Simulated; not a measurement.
As2+, 31 electrons, occupied as [Ar] 3d10 4s2 4p1. Calculated with a radial shooting solver on a logarithmic mesh with Libxc functionals: scalar-relativistic Kohn-Sham, SCAN, spin-unpolarised, spherical densities, finite nucleus; meta-GGA in the generalised Kohn-Sham scheme; Fermi nuclear charge, rms radius 4.0968 fm.

Unscreened Slater integrals over Kohn-Sham orbitals (hartree).

integral      value
F0(4p,4p)   0.42423
F2(4p,4p)   0.22476
F0(4p,4s)   0.45571
G1(4p,4s)   0.30436
F0(4p,3d)   0.54806
F2(4p,3d)   0.11472
G1(4p,3d)  0.041518
G3(4p,3d)  0.036930
F0(4p,3p)   0.55211
F2(4p,3p)   0.10382
G0(4p,3p)  0.025601
G2(4p,3p)  0.029481
F0(4s,4s)   0.49715
F0(4s,3d)   0.63091
G2(4s,3d)  0.059341
F0(4s,3p)   0.63678
G1(4s,3p)  0.040972
F0(3d,3d)    1.3676
F2(3d,3d)   0.64453
F4(3d,3d)   0.40338
F0(3d,3p)    1.4095
F2(3d,3p)   0.67262
G1(3d,3p)   0.82078
G3(3d,3p)   0.50460
F0(3p,3p)    1.4661
F2(3p,3p)   0.73458

Derived for the open shells (J is the average intra-shell exchange parameter used in DFT+U). 4p: J = F2/5 = 0.04495 hartree.

Time and hardware: the run behind this needed 0.15 s on one thread (processor not recorded).
